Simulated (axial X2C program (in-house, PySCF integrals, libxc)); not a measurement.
## Outer orbitals of AtS⁻ at 2.533 Å, r2SCAN0

Calculated with an in-house relativistic program for diatomic molecules. Spin-free means the one-electron spin-free X2C Hamiltonian; two-component (2c) means X2C with spin–orbit coupling and atomic mean-field two-electron Coulomb and Gaunt terms, so the difference of the two also holds small scalar two-electron terms. Basis: At dyall-acv3z [13s15p11d6f1g], S dyall-av3z [9s8p3d2f] (cores contracted in-house); Gaussian nuclei, density fitting, unrestricted open shells. Masses: At 209.987 u, S 31.972 u.

The distance is close to the 2c PBE0 minimum; the highest filled and lowest empty levels are listed.

Spin-free orbitals, state M_S = 0, Λ = 0 (closed shell) (Löwdin shares):

```
symmetry  occupied  ε (eV)             atomic character
      σα       yes  -16.72     76% At s, 9% S s, 7% S p
      σα       yes  -12.43   72% S s, 11% At p, 9% At s
      σα       yes   -4.17    48% At p, 42% S p, 5% S s
     π+α       yes   -3.20    75% At p, 21% S p, 3% S d
     π-α       yes   -3.20    75% At p, 21% S p, 3% S d
     π+α       yes   -0.87   71% S p, 17% At p, 7% At d
     π-α       yes   -0.87   71% S p, 17% At p, 7% At d
      σα        no    2.53  39% At p, 35% S p, 10% At d
      σα        no    3.96  60% At s, 17% At p, 12% S s
      σα        no    4.07  62% At p, 18% S p, 14% At s
     π-α        no    4.17             96% At p, 2% S p
     π+α        no    4.17             96% At p, 2% S p
```

One partner of each degenerate Kramers or spin pair is listed.

Spinors with spin–orbit coupling (state Ω = 0):

| ω | occupied | ε (eV) | atomic character | λ mixture |
| --- | --- | --- | --- | --- |
| 1/2 | yes | -16.73 | 77% At s, 8% S s, 7% S p | 100% σ |
| 1/2 | yes | -12.34 | 72% S s, 12% At p, 8% At s | 100% σ |
| 1/2 | yes | -5.38 | 75% At p, 17% S p, 4% S s | 51% π, 49% σ |
| 1/2 | yes | -3.18 | 57% At p, 37% S p | 52% σ, 48% π |
| 3/2 | yes | -2.60 | 64% At p, 32% S p, 3% S d | 100% π |
| 1/2 | yes | -0.97 | 81% S p, 8% At p, 7% At d | 97% π, 3% σ |
| 3/2 | yes | -0.55 | 60% S p, 27% At p, 8% At d | 100% π |
| 1/2 | no | 2.58 | 42% At p, 32% S p, 10% At d | 97% σ, 3% π |
| 1/2 | no | 3.88 | 52% At p, 30% At s, 9% S s | 75% σ, 25% π |
| 1/2 | no | 4.05 | 41% At s, 40% At p, 11% S p | 71% σ, 29% π |
| 3/2 | no | 4.14 | 96% At p | 100% π |

One partner of each degenerate Kramers or spin pair is listed.

**Question.** How does the gap between the highest filled and lowest empty level change from the spin-free to the 2c table?

**Answer.** From 3.40 to 3.13 eV at r2SCAN0, a change of -0.27 eV.

Mulliken charges and populations of the two-component result (they depend on the basis, above all on diffuse functions):

At -0.10 e (s 11.96 p 29.04 d 30.09 f 14.02), S -0.90 e (s 6.02 p 10.83 d 0.05 f 0.01).

One determinant describes the state; a PBE0 search over occupations chose it and may have missed a lower one.

Run times: 3 timed runs behind this (inputs of 2 atoms) took 9.1 to 39 s of wall time each, on one thread of AMD EPYC 7B13 (Zen 3). The hosts were shared with other jobs.
